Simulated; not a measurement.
Consider the ligand exchange at a B–C bond: `CCB[SeH]` + HCl → `ClB[SeH]` + `CC`.

Gas-phase electronic energies from the program, PBE0-D4/def2-TZVP geometries. CCSD(T)/CBS is the MP2 limit (def2-TZVPP, def2-QZVPP) plus CCSD(T) − MP2 in def2-TZVPP, frozen cores. This one scheme is used for every species. DFT in def2-TZVPP. For Se outer-core shells are correlated without core-valence functions, which leaves a few kJ/mol of doubt a bond. Scalar relativity is left out up to krypton. Each species was taken in one conformer, which may not be the lowest.

**Question.** Is it downhill or uphill in electronic energy at CCSD(T)/CBS, and by how much? (Best estimate.)

**Answer.** The program gave: Downhill: ΔE = -19.6 kcal/mol.

**Question.** What do these levels give: B2PLYP, HF/def2-TZVPP, MP2/def2-TZVPP, CCSD/def2-TZVPP, HF/CBS(def2), MP2/CBS(def2)? (Best estimate.)

**Answer.** Computed: B2PLYP -21.1, HF/def2-TZVPP -21.3, MP2/def2-TZVPP -20.5, CCSD/def2-TZVPP -19.4, HF/CBS(def2) -21.2, MP2/CBS(def2) -20.6 kcal/mol.

Largest T1 diagnostic among the species: 0.012.

In def2-TZVPP, CCSD(T) changes the Hartree–Fock value by +1.8 kcal/mol (the triples alone add −0.1 kcal/mol) and MP2 changes it by +0.9 kcal/mol. The D4 term adds +0.9 kcal/mol with B3LYP and +0.6 kcal/mol with PBE0; it sums over pairs of atoms, weighted by their polarisabilities, and B3LYP, whose exchange is more repulsive, gets the larger term.

B3LYP here is the variant with VWN-RPA as its local correlation; programs differ in this.

Wall-clock times of runs on species here (2 to 11 atoms): PBE0-D4/def2-TZVPP single point (4 runs), 0.2 to 3.5 s each on 2 to 4 threads; PBE0-D4/def2-TZVP vibrational analysis (3 runs), 1.5 to 90 s each on 2 threads; MP2/def2-QZVPP single point (2 runs), 17 to 23 s each on 2 to 4 threads; CCSD(T)/def2-QZVPP single point (2 runs), 0.95 s to 4.8 min each on 2 threads. The processor was Arm Neoverse V1 (where recorded). Some hosts were shared with other jobs. The program was a development build.
